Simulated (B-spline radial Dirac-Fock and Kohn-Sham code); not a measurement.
**Binding energies of Ac³⁶⁺**

System: Ac³⁶⁺, configuration [Kr] 4d10 4f7; nuclear rms radius 5.6697 fm (A = 227).

The run's input, task.json:

```json
{"items": [{
  "Z": 89,
  "q": 36,
  "cfg": [[1, 0, 2], [2, 0, 2], [2, 1, 6], [3, 0, 2], [3, 1, 6], [3, 2, 10], [4, 0, 2], [4, 1, 6], [4, 2, 10], [4, 3, 7]],
  "A": 227,
  "rrms": 5.6697,
  "do": ["binding"]
}]}
```

Run with: `python xray_run.py task.json out`

The computed values come from a radial B-spline solver: Dirac-Fock ΔSCF + Breit + QED. Correlation energy is missing from these numbers. Energies are counted from the vacuum level.

All terms are in eV, carry their sign (relaxation lowers the binding energy) and add up to the binding energy; ⟨r⟩ is the mean radius of the orbital in the initial state.

```tsv
subshell	−ε (Koopmans)	relaxation	Breit	QED	binding energy	⟨r⟩ (bohr)
K (1s)	108846.4	-79.09	-427.72	-227.66	108112.0	0.014
L1 (2s)	21331.2	-39.14	-52.78	-36.90	21202.4	0.059
L2 (2p1/2)	20567.7	-44.56	-86.94	-2.35	20433.8	0.048
L3 (2p3/2)	17312.6	-39.26	-48.00	-4.66	17220.7	0.058
M1 (3s)	6369.2	-15.19	-10.83	-8.77	6334.4	0.154
M2 (3p1/2)	6025.4	-16.47	-17.92	-0.84	5990.2	0.145
M3 (3p3/2)	5268.1	-14.13	-9.44	-1.27	5243.3	0.162
M4 (3d3/2)	4724.1	-17.06	-8.13	0.58	4699.5	0.140
M5 (3d5/2)	4569.1	-16.23	-5.52	0.19	4547.5	0.145
N1 (4s)	2504.7	-3.03	-3.01	-2.51	2496.2	0.327
N2 (4p1/2)	2349.3	-3.17	-4.86	-0.23	2341.0	0.324
N3 (4p3/2)	2134.5	-2.51	-2.45	-0.36	2129.2	0.353
N4 (4d3/2)	1884.2	-2.78	-1.92	0.15	1879.6	0.346
N5 (4d5/2)	1842.3	-2.55	-1.22	0.04	1838.5	0.355
N6,7 (4f)	1532.1	-3.07	-0.28	0.11	1528.8	0.335
```

For the deepest level, K (1s), the Breit terms make up -0.396 % of the binding energy, QED -0.211 % and orbital relaxation -0.073 %.

Going to the tabulated ground configuration of the next ion removes an electron from N6,7 (4f), computed at 1528.8 eV. NIST lists 1530 ± 80 eV as the ionisation energy of this species (theoretical), +1.16 eV from the computed value, within the stated uncertainty.
